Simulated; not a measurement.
Input (PBE-QIDH/def2-TZVPD):

Input:
```yaml
crystal:
  periodic: [false, false, false]
  atoms:
    - {symbol: Al, position_ang: [-0.08487950, -0.01304734, 0.03990889]}
    - {symbol: H, position_ang: [1.05809656, -0.36792410, 1.15641379]}
    - {symbol: H, position_ang: [0.01896754, 1.55260936, -0.42576253]}
    - {symbol: H, position_ang: [0.02636943, -1.01506980, -1.24946679]}
basis:
  gaussian:
    orbitals: def2-TZVPD
hamiltonian:
  xc: {name: PBE-QIDH}
total_charge: -1
magnetization: {spin_polarized: true, initial_magnetization: 1}
correlation: {electrons: outside_noble_gas}
```

End of the output:

```
integrals: 0.02 GiB planned
502 factors; integrals over basis functions are off by at most 1.2e-3 eV
mean field: 0.19 GiB planned
mean field evaluation 1: about -6638.0631 eV, gradient 5.9e0 eV
mean field evaluation 2: about -6638.0692 eV, gradient 6.0e0 eV
mean field evaluation 4: about -6638.5514 eV, gradient 7.7e-1 eV
mean field evaluation 8: about -6638.5614 eV, gradient 2.1e-2 eV
mean field evaluation 16: about -6638.5614 eV, gradient 2.2e-5 eV
mean field -6638.56142815 eV, -243.9626327061 hartree, gradient 3.9e-6 eV, S^2 0.752528; 0 other end points of the search recorded, 0 dependent functions left out
5 core orbitals not correlated
reference -6638.56144842 eV, -243.9626334508 hartree; 4, 3 occupied and 61, 62 virtual orbitals, 502 factors
second order -3.01806878 eV of doubles, -0.00000000 eV of singles
Total energy: -6639.56747135 eV, -243.9996041115 hartree
```
